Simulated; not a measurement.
Successive ionisation energies (eV) of one element, from differences of total energies of ions in their ground configurations, starting at charge 44: 2260.9, 2324.5, 2388.4, 2452.5, 2700.4, 2761.2, 2820.9, 2901.0, 2963.0, 3023.9, 3184.2, 3251.8, 5809.4, 5956.5, 6104.5, 6253.2, 6402.2, 6597.8, 6752.5, 6908.0, 7064.2, 7220.7. All-electron calculation, non-relativistic Kohn-Sham, TPSS, spin-polarised, spherical densities, point nucleus; open shells are filled with parallel spins first (spin-orbit coupling, left out, can overturn this in heavy ions); meta-GGA in the generalised Kohn-Sham scheme; relativity is left out, which matters for an element this heavy. Program: a radial shooting solver on a logarithmic mesh with Libxc functionals. Which element is it?

Answer. Polonium (Z = 84). The first species listed is Po44+ in [Kr] 4d4, the last Po65+ in [Ar] 3d1.

Timing: 23 timed runs behind this took 0.07 to 0.12 s of wall time each (median 0.1 s), on one thread (processor not recorded).
